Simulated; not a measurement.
Co V, configuration [Ar] 3d5 (the NIST ground configuration). Calculated with a radial shooting solver on a logarithmic mesh with Libxc functionals: scalar-relativistic Kohn-Sham, HCTH/407, spin-polarised, spherical densities, finite nucleus; open shells are filled with parallel spins first; Fermi nuclear charge, rms radius 3.7875 fm.

Local quantities along the radius. ELF = 1/(1 + alpha^2) is the electron localisation function; alpha = (tau - tau_W)/tau_unif compares the Pauli kinetic energy density with that of the uniform gas (summed over spins); 4 pi r^2 rho is in e/bohr; -r V(r) is the screened charge that the Kohn-Sham potential of spin up presents (atomic units). tau is taken from the large components.

r (bohr)	ELF	alpha	4 pi r^2 rho	-r V(r)
0.003556	1.000	0.01763	1.937	26.65
0.004593	1.000	0.01874	3.026	26.55
0.005981	1.000	0.02053	4.711	26.41
0.007726	0.999	0.02319	7.084	26.24
0.009981	0.999	0.02730	10.37	26.02
0.013	0.999	0.03411	14.79	25.73
0.01679	0.998	0.04524	19.95	25.37
0.02186	0.996	0.06605	25.55	24.91
0.02824	0.989	0.1059	30.16	24.34
0.03648	0.965	0.1918	32.57	23.66
0.0475	0.861	0.4012	31.80	22.79
0.06135	0.576	0.8578	28.59	21.78
0.07989	0.308	1.499	25.82	20.57
0.1032	0.327	1.436	27.13	19.27
0.1333	0.582	0.8468	32.51	17.83
0.1736	0.791	0.5146	36.75	16.20
0.2242	0.808	0.4868	33.15	14.52
0.2896	0.553	0.8986	22.92	12.78
0.3771	0.195	2.029	14.97	10.98
0.4872	0.380	1.277	15.43	9.399
0.6344	0.750	0.5773	18.16	7.842
0.8195	0.804	0.4936	15.44	6.548
1.059	0.695	0.6626	8.748	5.629
1.378	0.385	1.264	3.151	4.975
1.78	0.097	3.052	0.7710	4.481
2.3	0.012	9.184	0.1193	4.312
2.995	0.001	37.74	0.01029	4.497
3.869	0.000	255.7	0.0004323	4.250

On this mesh the ELF has minima near r = 0.091, 0.38 bohr, which separate the shells, and maxima near 0.20 (0.82), 0.82 (0.80).

Cost: the run behind this took 0.33 s of wall time on one thread (processor not recorded).
